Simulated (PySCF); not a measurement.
An unknown gives this computed stick spectrum. Level of theory: PySCF, TDDFT wB97X-D/def2-SVPD, vertical, gas phase, core orbitals frozen in the response. Geometries: GFN2-xTB, one conformer each.

```tsv
state	λ (nm)	f
S1	208.6	0.514
S2	185.6	0.0055
S3	176.8	0.074
S4	167.5	0.040
S5	164.9	0.0005
S6	163.0	0.015
S7	161.8	0.110
S8	150.6	0.0018
```

Question: Which candidate is it? All have the formula C6H6F2O.
A. `C/C(=C\CF)C(F)=C=O`
B. `O(C1=CC(C1)=C)C(F)F`
C. `FCC1=COC=C(F)C1`

Answer: B. Its S1, at 5.94 eV, is the highest among the candidates; the nearest of the others has S1 at 5.46 eV. S1 is HOMO→LUMO (96%). Löwdin shares by element: HOMO carbon 80% or more (atoms not listed hold the other 20%); LUMO carbon 76% or more (atoms not listed hold the other 24%). At the same level the other candidates give, for their lowest levels:
- `FCC1=COC=C(F)C1`: 227 nm (f 0.035); 197 nm (f 0.004); 181 nm (f 0.067); 178 nm (f 0.001); 173 nm (f 0.007); T1 4.02 eV; HOMO -8.28, LUMO 1.75 eV
- `C/C(=C\CF)C(F)=C=O`: 517 nm (f 0.000); 224 nm (f 0.000); 215 nm (f 0.573); 204 nm (f 0.003); 176 nm (f 0.002); T1 2.02 eV; HOMO -8.25, LUMO -0.46 eV

Conformer computed: `[CH2:1]=[C:2]1[CH:3]=[C:4]([O:5][CH:6]([F:7])[F:8])[CH2:9]1`: C3–C4–O5–C6 4°, C4–O5–C6–F7 165°.
Triplets come from the Tamm–Dancoff approximation.

Timing: 3 timed runs behind this (TDDFT wB97X-D/def2-SVPD; inputs of 15 atoms) took 61 to 98 s of wall time each, on one thread of various Arm Neoverse processors. The hosts were shared, so the times are rough.
